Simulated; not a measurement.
Series SiH3X: CAM-B3LYP-D4/def2-TZVP single points on relaxed structures, gas phase. Binding counts from free atoms in the multiplicity of their measured ground term, without zero-point energy. The structures are stationary points that may keep the symmetry of their start.

| species | atoms | state | geometry | HOMO (eV) | LUMO (eV) | gap (eV) | binding per atom (eV) | point group (within 0.1 Å) |
| --- | --- | --- | --- | --- | --- | --- | --- | --- |
| Si(OEt)H3 (C2H8OSi) | 12 | singlet | r2SCAN-D4/def2-SVP | -9.51 | 1.27 | 10.77 | 3.78 | Cs |
| Si(eta1-allyl)H3 (C3H8Si) | 12 | singlet | PBE0-D4/def2-SVP | -8.49 | 1.20 | 9.69 | 3.88 | – |
| Si(PMe2)H3 (C2H9PSi) | 13 | singlet | PBE-D4/def2-SVP | -7.89 | 1.20 | 9.10 | 3.51 | Cs |

The gap (eV) runs from 9.10 (Si(PMe2)H3) to 10.77 (Si(OEt)H3).

Timing: 9 of the runs behind this (inputs of 12 to 13 atoms) took 3.1 to 25 s of wall time each (median 4.8 s), on 4 threads of Intel Xeon at 2.5 GHz or Intel Xeon at 2.7 GHz. The hosts were shared with other jobs. The program was a development build.
